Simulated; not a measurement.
Ra I, 88 electrons, occupied as [Rn] 7s2.

Calculated with a radial shooting solver on a logarithmic mesh with Libxc functionals: scalar-relativistic Kohn-Sham, PBEsol, spin-polarised, spherical densities, finite nucleus; Fermi nuclear charge, rms radius 5.7211 fm; hard spherical wall at 1.5 bohr.

Energy parts (eV):
total: -675732.49
kinetic: 794802.61
electron-nucleus: -1730904.28
Hartree: 272458.53
exchange-correlation: -12089.35

Orbitals (lengths in bohr, moments of r in powers of bohr; r(max) is where P^2 peaks):
[
 {"orbital": "1s", "occ.": "2", "eigenvalue (eV)": "-103828.3", "<1/r>": "113.4", "<r^4>": "2.478e-07", "r(max)": "0.008789"},
 {"orbital": "2s", "occ.": "2", "eigenvalue (eV)": "-18889.65", "<1/r>": "26.70", "<r^4>": "0.00003469", "r(max)": "0.05169"},
 {"orbital": "2p", "occ.": "6", "eigenvalue (eV)": "-15888.51", "<1/r>": "22.82", "<r^4>": "0.00003031", "r(max)": "0.04366"},
 {"orbital": "3s", "occ.": "2", "eigenvalue (eV)": "-4520.483", "<1/r>": "9.866", "<r^4>": "0.001234", "r(max)": "0.1461"},
 {"orbital": "3p", "occ.": "6", "eigenvalue (eV)": "-3677.476", "<1/r>": "8.759", "<r^4>": "0.001430", "r(max)": "0.1477"},
 {"orbital": "3d", "occ.": "10", "eigenvalue (eV)": "-2891.262", "<1/r>": "8.166", "<r^4>": "0.001102", "r(max)": "0.1206"},
 {"orbital": "4s", "occ.": "2", "eigenvalue (eV)": "-955.2428", "<1/r>": "4.264", "<r^4>": "0.02631", "r(max)": "0.3270"},
 {"orbital": "4p", "occ.": "6", "eigenvalue (eV)": "-681.4024", "<1/r>": "3.779", "<r^4>": "0.03654", "r(max)": "0.3479"},
 {"orbital": "4d", "occ.": "10", "eigenvalue (eV)": "-387.6397", "<1/r>": "3.392", "<r^4>": "0.04884", "r(max)": "0.3528"},
 {"orbital": "4f", "occ.": "14", "eigenvalue (eV)": "-69.8260", "<1/r>": "2.996", "<r^4>": "0.07144", "r(max)": "0.3127"},
 {"orbital": "5s", "occ.": "2", "eigenvalue (eV)": "-75.6276", "<1/r>": "1.810", "<r^4>": "0.5102", "r(max)": "0.7126"},
 {"orbital": "5p", "occ.": "6", "eigenvalue (eV)": "2.9567", "<1/r>": "1.615", "<r^4>": "0.6835", "r(max)": "0.7970"},
 {"orbital": "5d", "occ.": "10", "eigenvalue (eV)": "98.2288", "<1/r>": "1.470", "<r^4>": "0.8735", "r(max)": "0.8960"},
 {"orbital": "6s", "occ.": "2", "eigenvalue (eV)": "231.3473", "<1/r>": "1.598", "<r^4>": "1.288", "r(max)": "1.145"},
 {"orbital": "6p", "occ.": "6", "eigenvalue (eV)": "304.9438", "<1/r>": "1.639", "<r^4>": "1.271", "r(max)": "1.177"},
 {"orbital": "6d", "occ.": "0", "eigenvalue (eV)": "399.5976", "<1/r>": "1.688", "<r^4>": "1.212", "r(max)": "1.203"},
 {"orbital": "7s", "occ.": "2", "eigenvalue (eV)": "690.0217", "<1/r>": "1.857", "<r^4>": "1.250", "r(max)": "1.283"},
 {"orbital": "7p", "occ.": "0", "eigenvalue (eV)": "778.1398", "<1/r>": "1.862", "<r^4>": "1.224", "r(max)": "1.293"}
]

The highest occupied level is 7s at 690.02 eV. The configuration is held as typed, so some empty levels lie below it. The pressure on the wall is 345000 GPa. Summed over all electrons, <r^2> = 29.79 bohr^2, which gives a Langevin (diamagnetic) susceptibility term of -23.6 x 10^-6 cm^3/mol. The density falls to 0.001 e/bohr^3 at r = 1.49 bohr. The electron density at the nucleus is 4.857e+06 e/bohr^3 (large components only).

Run on one thread of a shared host, so times are rough (Arm Neoverse V2): 0.28 s of CPU time, 0.28 s wall, 13 iterations on 1778 mesh points.
